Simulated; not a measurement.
Coupled-cluster diagnostics for Pt(PH3)2 (P2PtH6).

Geometry of the singlet (PBE0-D4/def2-SVP):

Cartesian coordinates in Å:
```
Pt 0.004 0.005 -0.001
P 1.390 -0.559 1.666
H 2.106 -1.786 1.605
H 0.884 -0.710 2.986
H 2.492 0.279 1.989
P -1.388 0.562 -1.667
H -0.874 0.807 -2.969
H -2.186 1.734 -1.562
H -2.427 -0.332 -2.047
```

In the def2 sets Pt takes a core potential; there is no spin–orbit coupling. Correlated methods freeze 10 core orbitals; core or outer-core shells of Pt are correlated, in sets that lack core-valence functions.

Task: Estimate the CCSD(T) correlation energy, the shares of MP2 and (T), T1 and the reference's ⟨S²⟩ for: charge 0, singlet, own geometry in def2-TZVPP; and the rough time on 4 threads of AMD EPYC 7B13 on a shared host.

Result: 
| state | basis | correlation (eV) | MP2 share (%) | (T) share (%) | T1 | ⟨S²⟩ (pure) | wall time |
| --- | --- | --- | --- | --- | --- | --- | --- |
| charge 0, singlet, own geometry | def2-TZVPP | -28.042 | 98.0 | 4.4 | 0.015 | 0.00 (0.00) | 3.3 min |
Customary marks for T1 are 0.02 (closed shells), 0.045 (open shells) and about 0.05 (3d metals). T1 stays under 0.02 throughout.
